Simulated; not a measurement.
Input:

```yaml
crystal:
  periodic: [false, false, false]
  atoms:
    - { symbol: In, position_ang: [0.0, 0.0, 0.0] }
    - { symbol: O, position_ang: [0.0, 0.0, 2.34] }
    - { symbol: H, position_ang: [-0.9095, -0.2814, 2.6771] }
    - { symbol: Cl, position_ang: [2.113, 0.0, -1.22] }
    - { symbol: Cl, position_ang: [-2.113, 0.0, -1.22] }
    - { symbol: S, position_ang: [0.5908, 2.5614, 0.8734] }
    - { symbol: H, position_ang: [1.6396, 2.5092, 1.7993] }
    - { symbol: H, position_ang: [0.302, 1.3094, 2.1047] }
basis:
  gaussian: { orbitals: def2-SVP }
hamiltonian:
  xc: revpbe
  dispersion: d4
relax:
  f_tol: 0.15
  max_steps: 25
  restrain:
    - { distance: [0, 5], at: 3.67, k: 30.0 }
    - { distance: [7, 1], at: 2.21, k: 30.0 }
    - { distance: [0, 1], at: 1.99, k: 30.0 }
    - { distance: [7, 5], at: 1.4, k: 30.0 }
```

Run as:

```bash
$ dft run input.yaml --threads 4 --pin off --max-ram 5120MiB --backend cpu --events-out ev --progress --plain --runs-dir out
```

Hardware: 4 threads of Arm Neoverse V2, on a shared host.

Problem. Roughly how long does this run take, and how much memory?

Solution. 8.4 s, with a peak of 0.17 GiB, for 7 ionic steps.
